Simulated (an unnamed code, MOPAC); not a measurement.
Species: NaOH, net charge 0, singlet state. SMILES: [OH][Na]
Coordinates optimised at B3LYP-D3(BJ)/def2-TZVP (unnamed code):
```
O
H 1 0.9542
Na 1 1.9323 2 180.00
```
Charge 0, spin multiplicity 1.

Wanted: vertical ionisation energy to the doublet, in eV. Set-up: non-relativistic; 6-31G* and kin with 6d, 5d where marked; UHF or UKS for open shells; each state is the SCF solution reached for its charge and spin; no spin-orbit coupling; PM7 with its own dispersion and hydrogen-bond terms; no dispersion term unless named. First-principles rows: single points at B3LYP-D3(BJ) geometries (unnamed code). Semi-empirical rows: differences of heats of formation at the shared geometry for vertical values.

```csv
species,coefficient,"E at B3LYP/6-31G* (unnamed code), Eh","E at wB97X-V/def2-TZVPD (unnamed code), Eh","heat of formation at PM7 (MOPAC), kcal/mol"
"charge 1, doublet",+1,-237.82811,-237.80482,174.27
"charge 0, singlet",-1,-238.10899,-238.10162,-41.06
```

 1 Eh = 27.2114 eV and 1 eV = 23.0605 kcal/mol.

**Question.** Compute it at each level from the table.

**Answer.** 
- B3LYP/6-31G*: the sum of coefficient times E is 0.28088 Eh, or 7.643 eV. Result: 7.64 eV.
- wB97X-V/def2-TZVPD: the sum of coefficient times E is 0.29680 Eh, or 8.076 eV. Result: 8.08 eV.
- PM7: the sum of coefficient times heat of formation is 215.33 kcal/mol, or 9.34 eV.
